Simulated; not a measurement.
Species: Rg I. Configuration: [Hg] 5f14 6p5 6d10 7s1 7p1 (a chosen configuration; the ground configuration is not known).

All-electron calculation, scalar-relativistic Kohn-Sham, exchange-only PBE, spin-polarised, spherical densities, finite nucleus; open shells are filled with parallel spins first (spin-orbit coupling, left out, can overturn this in heavy ions); Fermi nuclear charge, rms radius 6.05 fm (estimated from 0.836 A^(1/3) + 0.57 fm). Program: a radial shooting solver on a logarithmic mesh with Libxc functionals.

Energy parts (hartree):
| part | energy |
|---|---|
| total | -45771.8136 |
| kinetic | 60101.9576 |
| electron-nucleus | -121552.1132 |
| Hartree | 16341.5726 |
| exchange | -663.2306 |

Orbitals (lengths in bohr, moments of r in powers of bohr):
| orbital | occ. | eigenvalue (hartree) | <r> |
|---|---|---|---|
| 1s up | 1 | -6890.083 | 0.009982 |
| 1s down | 1 | -6890.079 | 0.009982 |
| 2s up | 1 | -1396.250 | 0.04190 |
| 2s down | 1 | -1396.247 | 0.04190 |
| 2p up | 3 | -1056.145 | 0.04205 |
| 2p down | 3 | -1056.142 | 0.04205 |
| 3s up | 1 | -373.1424 | 0.1093 |
| 3s down | 1 | -373.1402 | 0.1093 |
| 3p up | 3 | -282.2828 | 0.1187 |
| 3p down | 3 | -282.2806 | 0.1187 |
| 3d up | 5 | -225.9767 | 0.1095 |
| 3d down | 5 | -225.9745 | 0.1095 |
| 4s up | 1 | -105.9008 | 0.2332 |
| 4s down | 1 | -105.8975 | 0.2332 |
| 4p up | 3 | -76.49136 | 0.2612 |
| 4p down | 3 | -76.48785 | 0.2612 |
| 4d up | 5 | -55.06405 | 0.2698 |
| 4d down | 5 | -55.06029 | 0.2697 |
| 4f up | 7 | -35.01432 | 0.2564 |
| 4f down | 7 | -35.01077 | 0.2564 |
| 5s up | 1 | -27.14217 | 0.4613 |
| 5s down | 1 | -27.13531 | 0.4614 |
| 5p up | 3 | -17.38730 | 0.5331 |
| 5p down | 3 | -17.38096 | 0.5330 |
| 5d up | 5 | -9.62984 | 0.6026 |
| 5d down | 5 | -9.62138 | 0.6023 |
| 6s up | 1 | -4.82935 | 0.9485 |
| 6s down | 1 | -4.79861 | 0.9477 |
| 5f up | 7 | -2.52743 | 0.7287 |
| 5f down | 7 | -2.51198 | 0.7272 |
| 6p up | 3 | -2.24593 | 1.189 |
| 6p down | 2 | -2.20919 | 1.188 |
| 7s up | 1 | -0.39424 | 2.470 |
| 6d up | 5 | -0.36619 | 1.766 |
| 7s down | 0 | -0.34787 | 2.467 |
| 6d down | 5 | -0.32509 | 1.757 |
| 7p up | 1 | -0.07563 | 4.416 |

The highest occupied level is 7p up at -2.058 eV. The configuration is held as typed, so some empty levels lie below it. Summed over all electrons, <r^2> = 94.11 bohr^2, which gives a Langevin (diamagnetic) susceptibility term of -74.5 x 10^-6 cm^3/mol. The density falls to 0.001 e/bohr^3 at r = 4.70 bohr.

The run behind this needed 0.4 s on one thread (processor not recorded).
